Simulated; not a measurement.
Relaxation of B2H8Si2 (drawn as B[SiH2][SiH2]B). Method: PBE0/def2-TZVP, restricted.

Input:
```yaml
crystal:
  periodic: [false, false, false]
  atoms:
    - { symbol: Si, position_ang: [1.0318, 0.7938, -0.348] }
    - { symbol: Si, position_ang: [-0.8884, -0.136, -1.004] }
    - { symbol: B, position_ang: [-2.0449, -0.3623, 0.5359] }
    - { symbol: B, position_ang: [1.887, -0.3621, 0.9529] }
    - { symbol: H, position_ang: [0.7568, 2.1019, 0.2643] }
    - { symbol: H, position_ang: [1.9163, 0.9669, -1.5096] }
    - { symbol: H, position_ang: [-0.6144, -1.448, -1.6083] }
    - { symbol: H, position_ang: [-1.5454, 0.7355, -1.9891] }
    - { symbol: H, position_ang: [-1.6876, -1.022, 1.448] }
    - { symbol: H, position_ang: [-3.0974, 0.172, 0.5675] }
    - { symbol: H, position_ang: [1.3267, -0.6344, 1.9562] }
    - { symbol: H, position_ang: [2.9595, -0.8053, 0.7341] }
basis:
  gaussian: { orbitals: def2-TZVP }
hamiltonian:
  xc: pbe0
magnetization:
  spin_polarized: false
relax:
  f_tol: 0.004
  max_steps: 150
  escape_saddle: false
```

Output:

```
[...]
the calculation of the forces begins
reference -17227.95449799 eV, -633.1156502742 hartree; 23, 23 occupied and 161, 161 virtual orbitals, 1226 factors
relax step  34: F+E_penalty+E_count = -17227.95445613 eV  Δ(F+E_penalty+E_count) = -1.289e-4 eV  max|allowed force component| = 1.616e-2 eV/Å  Δτ_max = 0.0246 Å  (30 SCF iters, accepted)
these checks for a lower state are left out or cut short: starts, cluster_reference, orbital_swaps, neighbouring_geometries, increment
integrals: 0.11 GiB planned
1226 factors; their error is unknown
mean field: 0.91 GiB planned
mean field -17227.95450976 eV, -633.1156507068 hartree, gradient 2.6e-5 eV, S^2 0.000000; 0 other end points of the search recorded, 0 dependent functions left out
the calculation of the forces begins
reference -17227.95455159 eV, -633.1156522440 hartree; 23, 23 occupied and 161, 161 virtual orbitals, 1226 factors
relax step  35: F+E_penalty+E_count = -17227.95450976 eV  Δ(F+E_penalty+E_count) = -5.363e-5 eV  max|allowed force component| = 1.470e-2 eV/Å  Δτ_max = 0.0176 Å  (30 SCF iters, accepted)
these checks for a lower state are left out or cut short: starts, cluster_reference, orbital_swaps, neighbouring_geometries, increment
integrals: 0.11 GiB planned
1226 factors; their error is unknown
mean field: 0.91 GiB planned
mean field evaluation 256: about -17227.9545 eV, gradient 1.8e-1 eV
mean field -17227.95455043 eV, -633.1156522014 hartree, gradient 2.6e-5 eV, S^2 0.000000; 0 other end points of the search recorded, 0 dependent functions left out
the calculation of the forces begins
reference -17227.95459223 eV, -633.1156537376 hartree; 23, 23 occupied and 161, 161 virtual orbitals, 1226 factors
relax step  36: F+E_penalty+E_count = -17227.95455043 eV  Δ(F+E_penalty+E_count) = -4.067e-5 eV  max|allowed force component| = 1.160e-2 eV/Å  Δτ_max = 0.0096 Å  (30 SCF iters, accepted)
these checks for a lower state are left out or cut short: starts, cluster_reference, orbital_swaps, neighbouring_geometries, increment
integrals: 0.11 GiB planned
1226 factors; their error is unknown
mean field: 0.91 GiB planned
mean field -17227.95459893 eV, -633.1156539838 hartree, gradient 2.6e-5 eV, S^2 0.000000; 0 other end points of the search recorded, 0 dependent functions left out
the calculation of the forces begins
reference -17227.95464064 eV, -633.1156555164 hartree; 23, 23 occupied and 161, 161 virtual orbitals, 1226 factors
relax step  37: F+E_penalty+E_count = -17227.95459893 eV  Δ(F+E_penalty+E_count) = -4.850e-5 eV  max|allowed force component| = 1.591e-2 eV/Å  Δτ_max = 0.0381 Å  (30 SCF iters, accepted)
these checks for a lower state are left out or cut short: starts, cluster_reference, orbital_swaps, neighbouring_geometries, increment
integrals: 0.11 GiB planned
1226 factors; their error is unknown
mean field: 0.92 GiB planned
mean field -17227.95392887 eV, -633.1156293595 hartree, gradient 1.1e-5 eV, S^2 0.000000; 0 other end points of the search recorded, 0 dependent functions left out
the calculation of the forces begins
reference -17227.95397027 eV, -633.1156308810 hartree; 23, 23 occupied and 161, 161 virtual orbitals, 1226 factors
relax step  38: F+E_penalty+E_count = -17227.95392887 eV  Δ(F+E_penalty+E_count) = +6.701e-4 eV  max|allowed force component| = 3.554e-2 eV/Å  Δτ_max = 0.1259 Å  (29 SCF iters, rejected (line search))
these checks for a lower state are left out or cut short: starts, cluster_reference, orbital_swaps, neighbouring_geometries, increment
integrals: 0.11 GiB planned
1226 factors; their error is unknown
mean field: 0.91 GiB planned
mean field -17227.95460831 eV, -633.1156543282 hartree, gradient 2.6e-5 eV, S^2 0.000000; 0 other end points of the search recorded, 0 dependent functions left out
the calculation of the forces begins
reference -17227.95465000 eV, -633.1156558603 hartree; 23, 23 occupied and 161, 161 virtual orbitals, 1226 factors
relax step  39: F+E_penalty+E_count = -17227.95460831 eV  Δ(F+E_penalty+E_count) = -9.371e-6 eV  max|allowed force component| = 1.054e-2 eV/Å  Δτ_max = 0.0065 Å  (30 SCF iters, accepted)
these checks for a lower state are left out or cut short: starts, cluster_reference, orbital_swaps, neighbouring_geometries, increment
integrals: 0.11 GiB planned
1226 factors; their error is unknown
mean field: 0.91 GiB planned
mean field -17227.95461793 eV, -633.1156546820 hartree, gradient 1.5e-5 eV, S^2 0.000000; 0 other end points of the search recorded, 0 dependent functions left out
the calculation of the forces begins
reference -17227.95465962 eV, -633.1156562140 hartree; 23, 23 occupied and 161, 161 virtual orbitals, 1226 factors
relax step  40: F+E_penalty+E_count = -17227.95461793 eV  Δ(F+E_penalty+E_count) = -9.627e-6 eV  max|allowed force component| = 9.596e-3 eV/Å  Δτ_max = 0.0038 Å  (23 SCF iters, accepted)
these checks for a lower state are left out or cut short: starts, cluster_reference, orbital_swaps, neighbouring_geometries, increment
integrals: 0.11 GiB planned
1226 factors; their error is unknown
mean field: 0.91 GiB planned
mean field evaluation 288: about -17227.8957 eV, gradient 5.0e-1 eV
mean field -17227.95465275 eV, -633.1156559615 hartree, gradient 2.6e-5 eV, S^2 0.000000; 0 other end points of the search recorded, 0 dependent functions left out
the calculation of the forces begins
reference -17227.95469441 eV, -633.1156574924 hartree; 23, 23 occupied and 161, 161 virtual orbitals, 1226 factors
relax step  41: F+E_penalty+E_count = -17227.95465275 eV  Δ(F+E_penalty+E_count) = -3.482e-5 eV  max|allowed force component| = 3.710e-3 eV/Å  Δτ_max = 0.0119 Å  (30 SCF iters, accepted)
these checks for a lower state are left out or cut short: starts, cluster_reference, orbital_swaps, neighbouring_geometries, increment
integrals: 0.11 GiB planned
1226 factors; their error is unknown
mean field: 0.91 GiB planned
mean field -17227.95465861 eV, -633.1156561770 hartree, gradient 2.6e-5 eV, S^2 0.000000; 0 other end points of the search recorded, 0 dependent functions left out
the calculation of the forces begins
reference -17227.95470024 eV, -633.1156577066 hartree; 23, 23 occupied and 161, 161 virtual orbitals, 1226 factors
relax step  42: F+E_penalty+E_count = -17227.95465861 eV  Δ(F+E_penalty+E_count) = -5.864e-6 eV  max|allowed force component| = 5.898e-3 eV/Å  Δτ_max = 0.0150 Å  (30 SCF iters, accepted)
these checks for a lower state are left out or cut short: starts, cluster_reference, orbital_swaps, neighbouring_geometries, increment
integrals: 0.11 GiB planned
1226 factors; their error is unknown
mean field: 0.91 GiB planned
mean field -17227.95466450 eV, -633.1156563931 hartree, gradient 1.8e-5 eV, S^2 0.000000; 0 other end points of the search recorded, 0 dependent functions left out
the calculation of the forces begins
reference -17227.95470610 eV, -633.1156579222 hartree; 23, 23 occupied and 161, 161 virtual orbitals, 1226 factors
relax step  43: F+E_penalty+E_count = -17227.95466450 eV  Δ(F+E_penalty+E_count) = -5.881e-6 eV  max|allowed force component| = 1.295e-3 eV/Å  Δτ_max = 0.0063 Å  (23 SCF iters, accepted)
integrals: 0.11 GiB planned
1226 factors; their error is unknown
mean field: 0.91 GiB planned
mean field evaluation 320: about -17227.9547 eV, gradient 7.4e-4 eV
mean field -17227.95466450 eV, -633.1156563931 hartree, gradient 2.3e-5 eV, S^2 0.000000; 1 other end points of the search recorded, 0 dependent functions left out
the calculation of the forces begins
reference -17227.95470610 eV, -633.1156579222 hartree; 23, 23 occupied and 161, 161 virtual orbitals, 1226 factors
Total energy: -17227.95470610 eV, -633.1156579222 hartree
Atom 0 at     1.091047     0.921104    -0.427409 Å, force     0.000367    -0.000157    -0.001068 eV/Å
Atom 1 at    -0.923393    -0.148233    -1.161958 Å, force     0.000337     0.001107    -0.000078 eV/Å
Atom 2 at    -1.688292    -0.557088     0.615765 Å, force    -0.000250    -0.000284     0.000674 eV/Å
Atom 3 at     1.507485    -0.274059     1.092868 Å, force    -0.001295    -0.000858     0.000448 eV/Å
Atom 4 at     0.727281     2.317115    -0.062994 Å, force     0.000119    -0.000582    -0.000268 eV/Å
Atom 5 at     2.039668     0.930645    -1.574521 Å, force    -0.000705    -0.000044     0.001288 eV/Å
Atom 6 at    -0.512469    -1.328759    -1.969072 Å, force    -0.000152     0.000457     0.000300 eV/Å
Atom 7 at    -1.658945     0.818914    -2.021832 Å, force     0.000459    -0.001071     0.001021 eV/Å
Atom 8 at    -1.370795    -1.565785     1.178238 Å, force    -0.000224     0.000985    -0.001066 eV/Å
Atom 9 at    -2.354625     0.233335     1.215229 Å, force     0.000188    -0.000592    -0.000269 eV/Å
Atom 10 at     1.017641    -0.060152     2.164739 Å, force     0.000789     0.000379    -0.001212 eV/Å
Atom 11 at     2.125397    -1.287036     0.950847 Å, force     0.000367     0.000660     0.000230 eV/Å
Dipole moment:     0.002898     0.013514    -0.028050 e Å
```

Vibrations at the relaxed geometry, end of the output:

```
Atom 4 at     0.727281     2.317115    -0.062994 Å, force     0.000121    -0.000575    -0.000269 eV/Å
Atom 5 at     2.039668     0.930644    -1.574521 Å, force    -0.000701    -0.000035     0.001267 eV/Å
Atom 6 at    -0.512469    -1.328759    -1.969072 Å, force    -0.000154     0.000454     0.000294 eV/Å
Atom 7 at    -1.658945     0.818914    -2.021832 Å, force     0.000458    -0.001060     0.001001 eV/Å
Atom 8 at    -1.370795    -1.565785     1.178238 Å, force    -0.000233     0.000979    -0.001060 eV/Å
Atom 9 at    -2.354625     0.233335     1.215229 Å, force     0.000178    -0.000566    -0.000266 eV/Å
Atom 10 at     1.017641    -0.060152     2.164738 Å, force     0.000794     0.000378    -0.001207 eV/Å
Atom 11 at     2.125397    -1.287036     0.950847 Å, force     0.000379     0.000640     0.000212 eV/Å
Dipole moment:     0.002898     0.013515    -0.028051 e Å
Vibrations: 25.08 59.26 86.62 185.10 270.32 377.90 417.05 432.80 453.74 498.46 632.02 650.01 671.24 681.86 754.37 754.61 872.61 894.12 939.42 955.83 1155.20 1160.52 2206.39 2212.23 2218.52 2225.16 2577.67 2582.07 2670.64 2670.81 cm⁻¹, zero-point energy 2.001825 eV
```

Outcome: the intended bonds are there; minimum. Another start of this set ends 10.9 kcal/mol lower at this level (bonds 1 B–B, 2 B–H, 4 B–Si, 6 H–Si; C2). Bonds are judged by distance (1.2 times the sum of covalent radii, 1.32 for bridging hydrogen, 1.5 where pieces are held stiffly; atoms across a flat four-ring of two O, N, S or halogen bridges, and doubly bridged s-block atoms, are not joined).
